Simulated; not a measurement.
Bh3+, 104 electrons, occupied as [Xe] 4f14 5d10 5f14 6s1 6p6 6d4 7d1 (not the ground configuration). Method: Dirac Kohn-Sham, BLYP, spin-unpolarised, spherical densities, point nucleus; open shells are shared between the two j in proportion to 2j + 1; computed with a radial shooting solver on a logarithmic mesh with Libxc functionals.

Spin-orbit splittings of the eigenvalues, e(l+1/2) - e(l-1/2), with zeta = 2 splitting/(2l+1) and mean radii in bohr:

shell	occ.	splitting (eV)	zeta (eV)	<r> j=l-1/2	<r> j=l+1/2
2p	6	8423	5615	0.03450	0.04706
3p	6	2016	1344	0.1073	0.1297
3d	10	362.2	144.9	0.1108	0.1171
4p	6	563.6	375.7	0.2445	0.2860
4d	10	94.83	37.93	0.2781	0.2894
4f	14	27.33	7.810	0.2696	0.2749
5p	6	155.1	103.4	0.5075	0.5918
5d	10	22.39	8.955	0.6339	0.6606
5f	14	4.160	1.189	0.8120	0.8324
6p	6	29.24	19.49	1.130	1.360
6d	4	2.487	0.9947	1.754	1.844
7d	1	0.4658	0.1863	4.267	4.403

The run behind this needed 0.24 s of wall time on one thread of Arm Neoverse V2. The host was shared, so the time is rough.
